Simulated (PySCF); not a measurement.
**Vertical excitation energies**

Compound: C7H10.
InChI=1S/C7H10/c1-4-7(5-2)6-3/h4-7H,1-3H2

Theory: PySCF, TDDFT CAM-B3LYP/def2-SVPD, vertical, gas phase, core orbitals frozen in the response. The structure is a single GFN2-xTB conformer in the gas phase; no vibrational or solvent corrections. Torsions of this conformer, `[CH2:1]=[CH:2][CH:3]([CH:4]=[CH2:5])[CH:6]=[CH2:7]`: C1–C2–C3–C4 117°, C2–C3–C4–C5 131°, C2–C3–C6–C7 123°.

**Question.** List the vertical singlet excitations with oscillator strengths and describe the spectrum.

**Answer.** 

| state | E (eV) | λ (nm) | ν̃ (cm⁻¹) | f | main configurations (H = HOMO, L = LUMO) |
| --- | --- | --- | --- | --- | --- |
| S1 | 6.83 | 181.6 | 55070 | 0.114 | H-1→L (94%) |
| S2 | 6.84 | 181.3 | 55170 | 0.374 | H→L (96%) |
| S3 | 7.21 | 172.0 | 58150 | 0.061 | H-2→L (70%), H-1→L+1 (20%) |
| S4 | 7.35 | 168.7 | 59270 | 0.059 | H→L+1 (83%) |
| S5 | 7.48 | 165.7 | 60370 | 0.078 | H→L+2 (59%), H-1→L+2 (11%) |
| S6 | 7.59 | 163.4 | 61190 | 0.077 | H-2→L+1 (21%), H-1→L+2 (21%), H-1→L+1 (18%) |
| S7 | 7.61 | 163.0 | 61360 | 0.150 | H-1→L+1 (49%), H-2→L (11%) |
| S8 | 7.65 | 162.0 | 61730 | 0.043 | H-2→L+1 (38%), H-1→L+2 (15%), H→L+5 (9%) |

Triplets, Tamm–Dancoff:

```csv
state,E (eV),λ (nm),"main configurations (H = HOMO, L = LUMO)"
T1,4.40,281.6,"H→L (57%), H-1→L+1 (15%), H-2→L+6 (11%)"
T2,4.50,275.2,"H-1→L (37%), H→L+1 (20%), H-2→L+1 (16%)"
T3,4.57,271.3,"H-2→L (40%), H-1→L+1 (23%), H→L+6 (18%)"
```

The lowest singlet lies at 6.83 eV (182 nm, vacuum ultraviolet) and is of moderate strength; its leading configuration is HOMO-1→LUMO (94%). The most intense listed level is S2 at 6.84 eV (181 nm, f = 0.374), 0.01 eV above S1. Löwdin shares by element: HOMO carbon 66% or more (atoms not listed hold the other 34%); LUMO carbon 55% or more (atoms not listed hold the other 45%). Weighted by f, the mean energy of these states is 7.16 eV. Orbital energies (eV): HOMO-3 -11.01, HOMO-2 -9.30, HOMO-1 -8.91, HOMO -8.76, LUMO 0.81, LUMO+1 1.45, LUMO+2 1.61. The listed states span 0.82 eV, and the widest gap between neighbours is 0.37 eV (S2 to S3). Only the lowest 8 singlets were computed, as vertical energies without vibronic structure.

The TDDFT CAM-B3LYP/def2-SVPD run behind this (17 atoms in its input) took 60 s of wall time on one thread (processor not recorded).
